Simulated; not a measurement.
The numbers below are computed, except where a source is named.
Cf96+, 2 electrons, occupied as [He].

Level of theory: scalar-relativistic Kohn-Sham, LDA (Slater exchange, Perdew-Wang correlation), spin-polarised, spherical densities, finite nucleus; Fermi nuclear charge, rms radius 5.84 fm (estimated from 0.836 A^(1/3) + 0.57 fm) (a radial shooting solver on a logarithmic mesh with Libxc functionals).

Energy parts (hartree):
| part | energy |
|---|---|
| total | -11190.7624 |
| kinetic | 15820.3728 |
| electron-nucleus | -27098.9872 |
| Hartree | 156.3554 |
| exchange-correlation | -68.5034 |

Orbitals (lengths in bohr, moments of r in powers of bohr; r(90%) holds 90 % of the orbital's charge):
| orbital | occ. | eigenvalue (hartree) | r(90%) | <r> | <r^2> |
|---|---|---|---|---|---|
| 1s | 2 | -5528.572 | 0.0230 | 0.01235 | 0.0002160 |

The highest occupied level is 1s at -150440 eV. The electron density at the nucleus is 9.492e+06 e/bohr^3 (large components only). Summed over all electrons, <r^2> = 0.0004319 bohr^2, which gives a Langevin (diamagnetic) susceptibility term of -0.000342 x 10^-6 cm^3/mol.

Run time: the calculation behind this needed 0.04 s on one thread (processor not recorded).
